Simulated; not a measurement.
All-electron atom: Sm+ in [Xe] 4f6 6s1. Calculated with a radial shooting solver on a logarithmic mesh with Libxc functionals: Dirac Kohn-Sham, PBE, spin-unpolarised, spherical densities, finite nucleus; open shells are shared between the two j in proportion to 2j + 1; Fermi nuclear charge, rms radius 5.0819 fm.

Normalised radial functions P(r) = r R(r) (large component), r in bohr:

r	4f7/2
0.001276	0.0000
0.002029	0.0000
0.003201	0.0000
0.005091	0.0000
0.008032	0.0000
0.01277	0.0001
0.02016	0.0003
0.0318	0.0015
0.05058	0.0074
0.0798	0.0311
0.1269	0.1124
0.2002	0.3151
0.3185	0.6634
0.5024	0.9628
0.7927	0.9462
1.261	0.6558
1.989	0.3435
3.164	0.1333
4.991	0.0367
7.939	0.0049
12.53	0.0002

4f7/2: eigenvalue -8.321 eV, 0 radial nodes, <r> = 1.02 bohr, 90 % of the charge inside 1.80 bohr.

Timing: the calculation behind this needed 0.21 s (wall time) on one thread (processor not recorded).
